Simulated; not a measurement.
C₂H₁₀Al₂O₄, singlet, at a GFN2-xTB geometry (such geometries of metal compounds can be far from the true shape). Base run: HF/3-21G.

Input for the program:
Input:
```yaml
crystal:
  periodic: [false, false, false]
  atoms:
    - {symbol: Al, position_ang: [1.27861664, -0.10478913, -0.00879224]}
    - {symbol: Al, position_ang: [-1.27847983, 0.10484609, 0.02037651]}
    - {symbol: C, position_ang: [-0.03670196, 1.75562341, -0.31964601]}
    - {symbol: H, position_ang: [0.98916116, 1.90607584, 0.06485734]}
    - {symbol: H, position_ang: [-0.64017985, 2.51850419, 0.18371512]}
    - {symbol: H, position_ang: [-0.01312590, 2.02294181, -1.37683142]}
    - {symbol: O, position_ang: [1.80905857, -0.01905133, 1.54985466]}
    - {symbol: H, position_ang: [2.01234836, -0.03476708, 2.47020330]}
    - {symbol: O, position_ang: [2.29792983, 0.02830284, -1.29494058]}
    - {symbol: H, position_ang: [2.83484455, 0.05258999, -2.06927220]}
    - {symbol: C, position_ang: [0.02934674, -1.75868539, -0.30314788]}
    - {symbol: H, position_ang: [-0.98713227, -1.90523122, 0.10693582]}
    - {symbol: H, position_ang: [0.64463238, -2.51665061, 0.19329687]}
    - {symbol: H, position_ang: [-0.01915844, -2.03638178, -1.35680243]}
    - {symbol: O, position_ang: [-1.77195451, 0.03449775, 1.59188330]}
    - {symbol: H, position_ang: [-1.95345427, 0.05928468, 2.51657720]}
    - {symbol: O, position_ang: [-2.32786724, -0.04076578, -1.23997014]}
    - {symbol: H, position_ang: [-2.88291617, -0.07260220, -2.00112969]}
basis:
  gaussian:
    orbitals: 3-21G.json
hamiltonian:
  xc: hf
```
The basis file holds 3-21G in the JSON format of the Basis Set Exchange.

The base run was repeated with changes; each row names its change, and settings that it needs were set with it.

```csv
change,ΔE vs base (mEh)
base,0.000
occupation = up:A:20 B:20 down:A:20 B:20,0.000
occupation = up:A:21 B:19 down:A:21 B:19,755.6
symmetry_tolerance_ang = 0.01,0.000
occupation = up:A:19 B:21 down:A:19 B:21,949.2
```
